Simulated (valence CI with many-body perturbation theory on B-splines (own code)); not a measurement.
# Level structure of Fr XLIX

Level of theory: relativistic CI+MBPT: three valence electrons over a frozen Dirac-Fock core [Kr], radial functions for each j: 7 s, 7 p, 8 d, 6 f, 4 g, 1 h, with the one-electron correlation potential Σ1 (screened to all orders), the two-electron term Σ2, the three-electron term Σ3, Breit, model QED; selected single and double excitations, second order for the rest, scaled by the run's own slope (own B-spline code, finite nucleus).

The last digits are not significant, and no measured levels were compared; by estimate large intervals hold to a few tenths of a per cent, small ones and those within an open d or f shell to about a per cent. Only levels of the ground parity were solved; by the run's estimate the other parity begins above the list, which can be wrong where configurations are misplaced.

Levels 1 to 19 of 19, with energies above the lowest level, (4d3/2^3) J=3/2. "Leading %" is the weight of the configuration and term that name the level; weights of strongly mixed levels are sums over their largest components and can fall short, so below about 35 % the name and the second component can differ from the true leading terms, or belong to a minority configuration. In the jj column 3d3/2^4 stands for four electrons in 3d with j = 3/2. Lifetimes count E1, E2, E3, M1 and M2 decay at the calculated energies, and are blank where another channel may lead or the interval is too uncertain; long ones can be off by a factor of two.

```csv
No.,Configuration,Term,J,E (cm⁻¹),Leading %,Lifetime,Second component,Leading jj
1,4d³,⁴F,3/2,0,42,,41 % 4d³ ²D,4d3/2^3 (99 %)
2,4d³,⁴F,5/2,319950,80,1.34 μs,17 % 4d³ ²D,4d3/2^2 4d5/2 (99 %)
3,4d³,⁴P,3/2,342190,38,1.71 μs,33 % 4d³ ⁴F,4d3/2^2 4d5/2 (99 %)
4,4d³,²H,9/2,362240,48,4760 s,41 % 4d³ ²G,4d3/2^2 4d5/2 (100 %)
5,4d³,²G,7/2,362250,50,765 μs,29 % 4d³ ⁴F,4d3/2^2 4d5/2 (98 %)
6,4d³,⁴P,1/2,364110,57,4.55 μs,43 % 4d³ ²P,4d3/2^2 4d5/2 (100 %)
7,4d³,²D,5/2,455760,47,15.6 μs,28 % 4d³ ⁴P,4d3/2^2 4d5/2 (98 %)
8,4d³,⁴F,7/2,675170,69,764 ns,28 % 4d³ ²G,4d3/2 4d5/2^2 (99 %)
9,4d³,⁴F,9/2,695860,49,1.30 μs,40 % 4d³ ²H,4d3/2 4d5/2^2 (99 %)
10,4d³,⁴P,3/2,712190,40,674 ns,37 % 4d³ ²D,4d3/2 4d5/2^2 (100 %)
11,4d³,²P,1/2,724330,57,1.01 μs,43 % 4d³ ⁴P,4d3/2 4d5/2^2 (100 %)
12,4d³,⁴P,5/2,726940,44,1.22 μs,33 % 4d³ ²D,4d3/2 4d5/2^2 (98 %)
13,4d³,²H,11/2,733790,100,3.32 μs,,4d3/2 4d5/2^2 (100 %)
14,4d³,²D,5/2,765110,43,2.06 μs,43 % 4d³ ²F,4d3/2 4d5/2^2 (99 %)
15,4d³,²F,7/2,766380,76,2.60 μs,22 % 4d³ ²G,4d3/2 4d5/2^2 (99 %)
16,4d³,²D,3/2,845140,82,1.40 μs,14 % 4d³ ²P,4d3/2 4d5/2^2 (98 %)
17,4d³,²G,9/2,1050400,48,661 ns,40 % 4d³ ⁴F,4d5/2^3 (99 %)
18,4d³,²P,3/2,1101000,44,632 ns,39 % 4d³ ²D,4d5/2^3 (98 %)
19,4d³,²D,5/2,1141400,58,542 ns,22 % 4d³ ²F,4d5/2^3 (98 %)
```

The ionisation energy to 4d² ³F2 of the next ion comes out as 2633.6 eV (NIST: 2631 ± 4 eV (theoretical)). All 19 levels together are meant to be complete up to 1187000 cm⁻¹.

Time and hardware: the calculation behind this took 28 s (wall time) on one thread of Intel Xeon 6975P-C (Granite Rapids). The host was shared, so the time is rough.
